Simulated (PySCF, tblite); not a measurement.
Isomers of C5H13N2PSi. Computed with GFN2-xTB (tblite): harmonic, unscaled wavenumbers at the GFN2-xTB geometry, gas phase. The method is semi-empirical: single wavenumbers can be off by several per cent or more. Modes of hydrogen on phosphorus and silicon can be 10 to 20 % off. One conformer each.

Electronic energies: PBE0/pcSseg-1 single points on the GFN2-xTB geometries (PySCF, gas phase).

```csv
SMILES,"electronic energy, lowest = 0 (kJ/mol)"
C=N[Si@](N)(P)C1CCC1,0.0
C[SiH2]P1N(C)C=CN1C,72.0
CC[C@H](C#N)CN[SiH2]P,13.2
```

**Question.** How do GFN2-xTB zero-point energies change the relative energies?

**Answer.** 
```json
{"SMILES": "C=N[Si@](N)(P)C1CCC1", "ZPE (kJ/mol)": "455.2", "of it from modes above 1550 cm⁻¹": "240.1", "electronic (kJ/mol)": "0.0", "with ZPE, lowest = 0 (kJ/mol)": "0.0", "lowest mode (cm⁻¹)": "12", "rings": "1"}
{"SMILES": "CC[C@H](C#N)CN[SiH2]P", "ZPE (kJ/mol)": "446.4", "of it from modes above 1550 cm⁻¹": "232.0", "electronic (kJ/mol)": "13.2", "with ZPE, lowest = 0 (kJ/mol)": "4.3", "lowest mode (cm⁻¹)": "27", "rings": "0"}
{"SMILES": "C[SiH2]P1N(C)C=CN1C", "ZPE (kJ/mol)": "449.1", "of it from modes above 1550 cm⁻¹": "234.5", "electronic (kJ/mol)": "72.0", "with ZPE, lowest = 0 (kJ/mol)": "65.9", "lowest mode (cm⁻¹)": "14i", "rings": "1"}
```

The zero-point energies span 8.8 kJ/mol, from `CC[C@H](C#N)CN[SiH2]P` to `C=N[Si@](N)(P)C1CCC1`. Slightly imaginary modes are left out of the zero-point energy: `C[SiH2]P1N(C)C=CN1C` 14.4i cm⁻¹. The order is unchanged.

**Question.** And how do the electronic energies of GFN2-xTB itself compare?

**Answer.** `C=N[Si@](N)(P)C1CCC1` 96.3; `CC[C@H](C#N)CN[SiH2]P` 51.0; `C[SiH2]P1N(C)C=CN1C` 0.0 kJ/mol, lowest = 0. Against the energies above, taken from the same isomer `C=N[Si@](N)(P)C1CCC1`, the largest difference is 168.3 kJ/mol.

Wall-clock times with 22 atoms in the input: PBE0/pcSseg-1 NMR shielding in PySCF (3 runs), 58 s to 1.7 min each. They ran on one thread of Arm Neoverse N1 or Arm Neoverse V1. The hosts were shared with other jobs, which can slow a run.
